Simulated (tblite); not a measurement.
A tight-binding relaxation on `C[Se][Si@@H]([SiH3])[SiH2]F`.

Computed with GFN2-xTB geometry optimisation, gas phase (tblite 0.8.0). Start geometry: from a force field or distance geometry. A driver script takes a list of jobs; this job's settings line and coordinates (Å) are shown.

Command:
```bash
OMP_NUM_THREADS=1 python probes_run.py task.json out
```

Input:
```
{"job": {"kind": "relax", "xc": "GFN2-xTB", "basis": "xTB"}, "charge": 0, "multiplicity": 1}
C      3.074900    -0.357100    -0.189100
Se     1.392500     0.003400     0.689700
Si    -0.377700     0.185800    -0.650100
Si    -1.628200    -1.655800    -0.393800
Si    -1.616800     1.910500     0.089400
F     -1.024300     2.379700     1.589100
H      2.948300    -0.980300    -1.102900
H      3.642400     0.584700    -0.420100
H      3.724800    -0.906600     0.537700
H     -0.093200     0.398400    -2.054000
H     -3.053400    -1.405400    -0.665100
H     -1.433600    -2.062300     1.029400
H     -1.139500    -2.707400    -1.296000
H     -3.048100     1.576800     0.138000
H     -1.372500     3.043400    -0.829800
```

Output:
```
step      E/eV     max force
  0    -540.44696    1.729
  1    -540.62146    0.967
  2    -540.71534    0.818
  3    -540.74697    0.543
  4    -540.82579    0.623
  5    -540.86097    0.517
  6    -540.90362    0.614
  7    -540.93157    0.527
  8    -540.96065    0.291
  9    -540.97560    0.347
... (198 lines left out)
208    -541.33926    0.104
209    -541.34012    0.045
210    -541.34053    0.058
211    -541.34084    0.041
212    -541.34106    0.035
213    -541.34123    0.022
214    -541.34129    0.023
215    -541.34134    0.019
216    -541.34138    0.017
217    -541.34141    0.010
```

«max force» is the largest atomic force in eV/Å.

Task: From which step on does the largest force stay under 0.1 eV/Å, and how much energy is left to gain from there?

Result: From step 209 (0.045 eV/Å), 1.3 meV above the end.

Summary of the converged run: energy lowered by 20.6 kcal/mol over 217 steps; largest atomic force 0.010 eV/Å at the end.

Task: How long does this job take on one thread of an Arm Neoverse N1, no GPU, shared host with 64 logical CPUs at a one-minute load of 60?

Result: About 3.4 s.
Labels such as C1 count atoms from 1, the log's own numbers from 0.
